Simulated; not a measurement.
All-electron atom: Fm6+ in [Rn] 5f8. Method: Dirac Kohn-Sham, BLYP, spin-unpolarised, spherical densities, finite nucleus; open shells fill j = l - 1/2 first; Fermi nuclear charge, rms radius 5.89 fm (estimated from 0.836 A^(1/3) + 0.57 fm); computed with a radial shooting solver on a logarithmic mesh with Libxc functionals.

Normalised radial functions P(r) = r R(r) (large component), r in bohr:

```
   r/bohr * 6p1/2, o 5f5/2 (the largest magnitude, 1.12, reaches the edge; | marks zero, & curves that meet)
 0.001384                             o*
 0.001598                             o*
 0.001845                             o*
 0.002131                             o*
 0.002461                             o*
 0.002865                             o*
 0.003309                             o*
 0.003821                             o *
 0.004413                             o *
 0.005097                             o *
 0.005886                             o *
 0.006798                             o  *
 0.007851                             o  *
  0.00914                             o  *
  0.01056                             o   *
  0.01219                             o   *
  0.01408                             o    *
  0.01626                             o    *
  0.01878                             o    *
  0.02169                             o    *
  0.02504                             o    *
  0.02916                             o   *
  0.03367                             o  *
  0.03889                             |o*
  0.04491                             *o
  0.05186                           * |o
   0.0599                         *   | o
  0.06917                       *     |  o
  0.07989                      *      |   o
    0.093                      *      |     o
   0.1074                        *    |       o
    0.124                           * |         o
   0.1433                             | *         o
   0.1654                             |     *       o
   0.1911                             |        *    o
   0.2207                             |         *   o
   0.2548                             |      *    o
   0.2967                             | *     o
   0.3426                        *    |  o
   0.3957                  *      o   |
    0.457               *  o          |
   0.5278           o    *            |
   0.6095      o               *      |
   0.7039   o                         | *
   0.8129  o                          |           *
   0.9464    o                        |                    *
    1.093       o                     |                        *
    1.262           o                 |                        *
    1.458               o             |                     *
    1.684                   o         |                *
    1.944                       o     |           *
    2.245                         o   |      *
    2.593                           o |   *
    3.019                            o| *
    3.486                             o*
    4.026                             &
     4.65                             &
```

6p1/2: eigenvalue -113.19 eV, 4 radial nodes at r = 0.0451, 0.135, 0.310, 0.684 bohr, <r> = 1.29 bohr, 90 % of the charge inside 1.83 bohr. 5f5/2: eigenvalue -88.805 eV, 1 radial node at r = 0.366 bohr, <r> = 0.959 bohr, 90 % of the charge inside 1.47 bohr.

The run behind this took 0.18 s on one thread (processor not recorded).
